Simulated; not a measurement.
Reactions of CH5GeIO (`C[O][GeH2][I]`).

Isolated molecules relaxed with PBE0-D4/def2-TZVP; ΔE leaves out vibrations. CBS: MP2 limit from def2 TZ/QZ plus the TZ coupled-cluster correction, frozen cores. This one scheme is used for every species. Functionals use def2-TZVPP. Elements past krypton have def2 core potentials. For Br, Ge, I, Se outer-core shells are correlated without core-valence functions, which leaves a few kJ/mol of doubt a bond. Scalar relativity is left out up to krypton. One conformer a species, not always the lowest.

| reaction | r2SCAN-D4 (eV) | CCSD/CBS(def2) (eV) | CCSD(T)/CBS(def2) (eV) |
| --- | --- | --- | --- |
| `C[O][GeH2][I]` → `C[O][GeH]` + HI | 1.94 | 1.86 | 1.87 |
| `C[O][GeH2][I]` + H₂ → `[GeH3][I]` + CH₃OH | 0.07 | 0.00 | 0.05 |
| `C[O][GeH2][I]` + ethylmethylamine → `[CH3][GeH2][I]` + `CNCOC` | 0.32 | 0.37 | 0.36 |
| `C[O][GeH2][I]` + CH₄ → `[CH3][GeH2][I]` + CH₃OH | 0.39 | 0.32 | 0.33 |
| `C[O][GeH2][I]` + H₂Se → `C[O][GeH2][SeH]` + HI | 0.13 | 0.17 | 0.16 |
| `C[O][GeH2][I]` + H₂O → `C[O][GeH2][OH]` + HI | 0.48 | 0.52 | 0.53 |
| `C[O][GeH2][I]` + H₂ → `C[O][GeH3]` + HI | 0.70 | 0.66 | 0.70 |
| `C[O][GeH2][I]` + H₂O → `[OH][GeH2][I]` + CH₃OH | -0.09 | -0.03 | -0.02 |
| `C[O][GeH2][I]` + `BS` → `BSC` + `[OH][GeH2][I]` | -0.62 | -0.58 | -0.60 |
| `C[O][GeH2][I]` + `N[SiH](O)Br` → `CN[SiH](O)Br` + `[OH][GeH2][I]` | -0.22 | -0.22 | -0.22 |

Largest T1 diagnostic: 0.016, for `C[O][GeH]`.

Wall-clock times of runs on species here (2 to 14 atoms): PBE0-D4/def2-TZVPP single point (20 runs), 0.05 to 9 s each; PBE0-D4/def2-TZVP vibrational analysis (18 runs), 0.15 s to 6.6 min each. They ran on 2 to 4 threads of various AMD EPYC, Arm Neoverse and Intel Xeon processors (where recorded). Some hosts were shared, so the times are rough. The program was a development build.
